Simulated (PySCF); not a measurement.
These 3 structures share the formula C6H9ClO2. Theory: PBE0-D3(BJ)/def2-SVP geometry optimisation, gas phase (PySCF 2.14.0). Energies are electronic, without zero-point or thermal terms, for one conformer each. No frequencies were run at this level. Point groups hold within 0.08 Å.

Task: Rank from lowest to highest electronic energy at this level (kcal/mol).
A. `[CH2:1]=[C:2]([CH2:3][Cl:4])[O:5][C:6](=[O:7])[CH2:8][CH3:9]` with C1–C2–C3–Cl4 -115°, C1–C2–O5–C6 13°, C2–O5–C6–O7 -4°, O5–C6–C8–C9 -178°
B. `[CH3:1][CH2:2]/[C:3](=[CH:4]/[C:5](=[O:6])[Cl:7])[O:8][CH3:9]` with C1–C2–C3–C4 0°, C3–C4–C5–O6 0°, C2–C3–O8–C9 1°
C. `[CH3:1][CH:2]([CH3:3])/[CH:4]=[C:5](\[Cl:6])[O:7][CH:8]=[O:9]` with C1–C2–C4–C5 114°, C4–C5–O7–C8 109°, C5–O7–C8–O9 -3°

Result: A (0.0), B (6.2), C (6.4).

Neighbours under 2.5 kcal/mol apart (CC/C(=C/C(=O)Cl)OC and CC(C)/C=C(\Cl)OC=O) can change places with a better method, another conformer or zero-point energy.

```csv
SMILES,E (Eh),E rel (kcal/mol),dipole (D),point group,"A, B, C (MHz)"
C=C(CCl)OC(=O)CC,-843.69399,0.0,1.77,C1,"2394, 720.3, 592.9"
CC/C(=C/C(=O)Cl)OC,-843.68415,6.2,6.83,–,"2018, 791.0, 574.4"
CC(C)/C=C(\Cl)OC=O,-843.68377,6.4,1.98,C1,"2157, 789.5, 719.2"
```

Time and hardware: 3 timed runs behind this (PBE0-D3(BJ)/def2-SVP geometry optimisation; inputs of 18 atoms) took 2 to 3.3 min of wall time each, on one thread of Arm Neoverse V1 or Arm Neoverse V2 (where recorded). Some hosts were shared with other jobs, which can slow a run.
